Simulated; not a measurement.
Results at the PBE0-D4/def2-TZVP geometry: size of the dipole moment (B3LYP/def2-TZVPP) 1.54 D; HOMO–LUMO gap (B3LYP/def2-TZVPP) 6.93 eV; LUMO energy (PBE/def2-TZVPP) -1.46 eV.

Each molecule was computed in one conformer, which needn't be the lowest.

Which molecule gave them?
A. `BN(C)[SiH2][SiH3]`
B. `BN([SiH3])CC=C`
C. `C=CN[SiH2]Cl`
D. `BN[SiH2]C`

B. The others give `BN(C)[SiH2][SiH3]`: 1.35, 7.40, -1.15; `BN[SiH2]C`: 1.87, 7.76, -1.05; `C=CN[SiH2]Cl`: 1.39, 6.33, -0.69.

B3LYP here is the variant with VWN-RPA as its local correlation; programs differ in this.

Wall-clock times of runs on species here: PBE0-D4/def2-TZVP vibrational analysis (4 runs), 85 s to 4.5 min each. They ran on 2 to 4 threads of AMD EPYC 9R45 or Arm Neoverse V1 (where recorded). Some shared hosts; development build.
